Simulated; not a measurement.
Total energies of (iPr2Al-mu-Cl)2 (C12H28Al2Cl2) from the program at PBE0-D4/def2-TZVP, gas phase (1 Eh = 27.2114 eV = 2625.5 kJ/mol). The reference geometry is relaxed at r2SCAN-D4/def2-SVP.

```csv
state,geometry,energy (Eh)
charge 0 singlet,reference,-1878.72716
charge 1 doublet,reference,-1878.43067
charge 1 doublet,relaxed at r2SCAN-D4/def2-SVP,-1878.44106
charge -1 doublet,reference,-1878.68655
free Al atom (doublet),–,-242.24894
free C atom (triplet),–,-37.80537
free Cl atom (doublet),–,-459.99739
free H atom (doublet),–,-0.50104
```

Single mean-field runs in def2-TZVP are fitted with def2-universal-jkfit.

**Question.** Work out the vertical ionisation energy to the doublet.

**Answer.** E(charge 1 doublet) − E(charge 0 singlet) = -1878.43067 − (-1878.72716) = 0.29649 Eh = 8.07 eV. For comparison, −ε of the highest occupied level is 6.76 eV at this level, 1.31 eV less.

**Question.** Work out the vertical electron affinity, to the doublet.

**Answer.** E(charge 0 singlet) − E(charge -1 doublet) = -1878.72716 − (-1878.68655) = -0.04061 Eh = -1.11 eV; negative, so the extra electron isn't bound. The basis lacks diffuse functions, which makes affinities too small.

**Question.** Give the fundamental gap IE − EA, the Mulliken electronegativity (IE + EA)/2 and the hardness (IE − EA)/2.

**Answer.** From the values in Eh: IE − EA = 0.29649 − (-0.04061) = 0.33710 Eh = 9.17 eV; (IE + EA)/2 = 3.48 eV; (IE − EA)/2 = 4.59 eV. The HOMO–LUMO gap of the same run is 6.81 eV, 2.36 eV smaller than the fundamental gap.

**Question.** How much does the charge 1 doublet relax, and what is the adiabatic ionisation energy?

**Answer.** Relaxation: -1878.43067 − (-1878.44106) = 0.01039 Eh = 0.28 eV. Adiabatic ionisation energy: 0.28610 Eh = 7.79 eV, without zero-point energy. 

**Question.** What is the binding energy per atom against free atoms?

**Answer.** Atoms: 2 × (-242.24894) + 12 × (-37.80537) + 2 × (-459.99739) + 28 × (-0.50104) = -1872.18622 Eh. Binding: -1872.18622 − (-1878.72716) = 6.54094 Eh = 177.99 eV, or 4.05 eV for each of 44 atoms (no zero-point energy, no counterpoise term).

At PBE0-D4/def2-TZVP the highest occupied level of the charge -1 doublet lies above zero (up to 2.29 eV). By energy differences it is unbound by 1.11 eV (vertical, against the charge 0 singlet, at PBE0-D4/def2-TZVP) and held by the finite basis.

Time and hardware: 4 timed runs behind this (PBE0-D4/def2-TZVP single point; inputs of 44 atoms) took 4.7 to 12 s of wall time each, on one NVIDIA H100 GPU, with 2 threads of AMD EPYC 7R13. Launch command: `dft run in.yaml --threads 2 --pin off --events-out ev --progress --plain --max-ram 32768MiB --backend cuda --devices 0, --max-vram 18GiB`. The hosts and some GPUs were shared with other jobs. The program was a development build.
